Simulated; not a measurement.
Task: Db, 105 electrons, occupied as [Rn] 5f14 6d2.5 7s2 7p0.5 (fractional occupations, a model configuration). Method: scalar-relativistic Kohn-Sham, PBE, spin-unpolarised, spherical densities, point nucleus; computed with a radial shooting solver on a logarithmic mesh with Libxc functionals. Some entries of the table are withheld. Estimate them.

| orbital | occ. | eigenvalue (eV) | <r^2> (bohr^2) |
|---|---|---|---|
| 1s | 2 | -162378.5 | 0.0001741 |
| 2s | 2 | -32048.56 | 0.002557 |
| 2p | 6 | -25000.32 | 0.002515 |
| 3s | 2 | (1) | 0.01651 |
| 3p | 6 | -6524.297 | 0.01901 |
| 3d | 10 | -5233.934 | 0.01607 |
| 4s | 2 | -2310.639 | 0.07432 |
| 4p | 6 | -1696.019 | 0.09125 |
| 4d | 10 | -1204.192 | 0.09843 |
| 4f | 14 | -723.2600 | 0.09106 |
| 5s | 2 | (2) | 0.2957 |
| 5p | 6 | -355.4114 | 0.3900 |
| 5d | 10 | -182.6630 | 0.5165 |
| 6s | 2 | -85.9036 | 1.368 |
| 6p | 6 | -38.3253 | 2.242 |
| 5f | 14 | -24.9523 | 0.9652 |
| 7s | 2 | -7.2537 | 10.57 |
| 6d | 2.5 | (3) | 7.301 |
| 7p | 0.5 | -1.6668 | 29.59 |

Result: 
(1) 3s eigenvalue (eV): -8421.884
(2) 5s eigenvalue (eV): -555.1355
(3) 6d eigenvalue (eV): -3.9726

The run behind this needed 0.31 s of wall time on one thread of Arm Neoverse N1. The host was shared, so the time is rough.
